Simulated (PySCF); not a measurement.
**Heavy-atom effects in In(PMe2H)Cl3 (SMILES C[PH](C)->[In]([Cl])([Cl])[Cl])**

Geometry (Å), atoms numbered from 1 in this order:
```xyz
14

In   -1.087   -0.102   -1.997
P    -0.398   -0.030    0.530
C     0.710   -1.417    0.927
C     0.528    1.507    0.827
H    -1.388   -0.058    1.543
H     0.152   -2.359    0.830
H     1.128   -1.333    1.941
H     1.516   -1.413    0.179
H     1.351    1.534    0.097
H    -0.133    2.363    0.630
H     0.927    1.560    1.849
Cl    1.200   -0.101   -2.650
Cl   -2.257    1.908   -2.326
Cl   -2.268   -2.101   -2.336
```

Method: GIAO shieldings at PBE0/pcSseg-1 (x2c-TZVPall-2c with s functions decontracted on In), no solvent, Gaussian nuclear model, PBE0-D3(BJ)/def2-SVP geometry; PySCF 2.14.0.

Equivalent atoms are averaged.

Isotropic shieldings, scalar-relativistic X2C:
```json
{"atoms": "In1", "σ (ppm)": "3016"}
{"atoms": "C3/C4", "σ (ppm)": "180.2"}
{"atoms": "H5", "σ (ppm)": "26.88"}
{"atoms": "H6/H7/H8/H9/H10/H11", "σ (ppm)": "29.67"}
```

**Question.** Give the shieldings of the two-component calculation and the changes.

**Answer.** 
```csv
atoms,place against the nearest atom past Zn,spin change,"σ, full (ppm)"
In1,itself,+882,3899
C3/C4,2 bonds away,+0.8,181.0
H5,2 bonds away,+0.09,26.96
H6/H7/H8/H9/H10/H11,3 bonds away,-0.01,29.66
```

Spin change: spin–orbit X2C less spin-free X2C; at a heavy nucleus it also holds the spin-dependent field terms, which shield all compounds of the element alike (a few ppm at F already). Among H and C the largest spin change is at C3/C4 (2 bonds away): shielded by 0.8 ppm, so its chemical shift falls against a spin-free estimate.

**Question.** How much does spin–orbit coupling lower the total energy, and what happens to the HOMO–LUMO gap?

**Answer.** With screened-nuclear spin–orbit coupling the energy falls by 19.7 eV, nearly all of it in the cores of the heavy atoms; the gap goes from 6.76 to 6.75 eV.

Time and hardware: of two timed runs behind this (inputs of 14 atoms), the shorter took 1.8 min of wall time and the longer 6.3 min, on one thread of Arm Neoverse V2. The hosts were shared with other jobs.
